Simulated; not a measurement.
Ts, 117 electrons, occupied as [Rn] 5f14 6d10 7s2 7p5 (a chosen configuration; the ground configuration is not known).

Calculated with a radial shooting solver on a logarithmic mesh with Libxc functionals: scalar-relativistic Kohn-Sham, exchange-only LDA, spin-polarised, spherical densities, finite nucleus; open shells are filled with parallel spins first (spin-orbit coupling, left out, can overturn this in heavy ions); Fermi nuclear charge, rms radius 6.13 fm (estimated from 0.836 A^(1/3) + 0.57 fm).

Energy parts (eV):
total: -1438133.57
kinetic: 1986857.46
electron-nucleus: -3908071.53
Hartree: 502280.00
exchange: -19199.50

Orbitals (lengths in bohr, moments of r in powers of bohr):
| orbital | occ. | eigenvalue (eV) | <r^4> |
|---|---|---|---|
| 1s up | 1 | -217113.7 | 4.642e-08 |
| 1s down | 1 | -217113.7 | 4.642e-08 |
| 2s up | 1 | -45237.10 | 5.459e-06 |
| 2s down | 1 | -45237.09 | 5.459e-06 |
| 2p up | 3 | -32813.44 | 7.370e-06 |
| 2p down | 3 | -32813.43 | 7.370e-06 |
| 3s up | 1 | -12266.29 | 0.0001971 |
| 3s down | 1 | -12266.29 | 0.0001971 |
| 3p up | 3 | -8973.748 | 0.0003178 |
| 3p down | 3 | -8973.742 | 0.0003178 |
| 3d up | 5 | -7159.896 | 0.0002613 |
| 3d down | 5 | -7159.890 | 0.0002613 |
| 4s up | 1 | -3592.956 | 0.003655 |
| 4s down | 1 | -3592.948 | 0.003655 |
| 4p up | 3 | -2529.868 | 0.006348 |
| 4p down | 3 | -2529.860 | 0.006348 |
| 4d up | 5 | -1841.847 | 0.007757 |
| 4d down | 5 | -1841.838 | 0.007757 |
| 4f up | 7 | -1227.192 | 0.006843 |
| 4f down | 7 | -1227.183 | 0.006843 |
| 5s up | 1 | -983.3214 | 0.05080 |
| 5s down | 1 | -983.3071 | 0.05080 |
| 5p up | 3 | -624.0689 | 0.09767 |
| 5p down | 3 | -624.0538 | 0.09767 |
| 5d up | 5 | -368.7002 | 0.1624 |
| 5d down | 5 | -368.6815 | 0.1624 |
| 6s up | 1 | -205.0200 | 0.7782 |
| 6s down | 1 | -204.9827 | 0.7781 |
| 5f up | 7 | -138.6120 | 0.3256 |
| 5f down | 7 | -138.5878 | 0.3255 |
| 6p up | 3 | -101.8992 | 1.945 |
| 6p down | 3 | -101.8522 | 1.941 |
| 6d up | 5 | -30.0483 | 6.749 |
| 6d down | 5 | -29.8957 | 6.634 |
| 7s up | 1 | -23.7662 | 22.84 |
| 7s down | 1 | -23.3403 | 22.44 |
| 7p up | 3 | -5.5778 | 149.2 |
| 7p down | 2 | -4.9466 | 159.2 |

The highest occupied level is 7p down at -4.947 eV. Spin moment in Bohr magnetons: 1. Summed over all electrons, <r^2> = 98.99 bohr^2, which gives a Langevin (diamagnetic) susceptibility term of -78.4 x 10^-6 cm^3/mol.

The run behind this took 0.77 s (wall time) on one thread (processor not recorded).
